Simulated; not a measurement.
Effect of the nuclear size on the nobelium ion No+, [Rn] 5f14 7s1. All-electron calculation, Dirac Kohn-Sham, relativistic LDA (MacDonald-Vosko exchange, VWN5 correlation), spin-unpolarised, spherical densities, finite nucleus; Fermi nuclear charge, rms radius 5.9 fm. Program: a radial shooting solver on a logarithmic mesh with Libxc functionals. The rms radius is varied about that value; shifts are against it.

\begin{tabular}{lrrrrrrrrr}
rms radius (fm) & total energy shift (eV) & density at nucleus (e/bohr^3) & 1s1/2 shift (meV) & 2s1/2 shift (meV) & 5p1/2 shift (meV) & 6s1/2 shift (meV) & 6p1/2 shift (meV) & 7s1/2 shift (meV) & 7p1/2 (empty) shift (meV) \\ \hline
5.25 & -198 & 1.545e+07 & -73400 & -13800 & -27.2 & -50.2 & -2.80 & -4.09 & 0.619 \\
5.4978 & -123 & 1.495e+07 & -45700 & -8600 & -16.9 & -31.2 & -1.74 & -2.54 & 0.385 \\
5.8989 & 0 & 1.42e+07 & 0.000 & 0.000 & 0.000 & 0.000 & 0.000 & 0.000 & 0.000 \\
6.3472 & 140 & 1.346e+07 & 52100 & 9810 & 19.4 & 35.5 & 2.00 & 2.90 & -0.437 \\
7.1318 & 392 & 1.237e+07 & 146000 & 27400 & 54.5 & 99.3 & 5.62 & 8.09 & -1.22 \\
\end{tabular}

Slopes of the eigenvalues against <r^2> in GHz/fm^2, as finite differences over the two radii next to the reference (eigenvalue slopes, not the field-shift constants of lines): 1s1/2 2350000, 2s1/2 442000, 5p1/2 874, 6s1/2 1600, 6p1/2 89.9, 7s1/2 131, 7p1/2 (empty) -19.8.

Cost: 5 timed runs behind this took 0.18 s of wall time each, on one thread (processor not recorded).
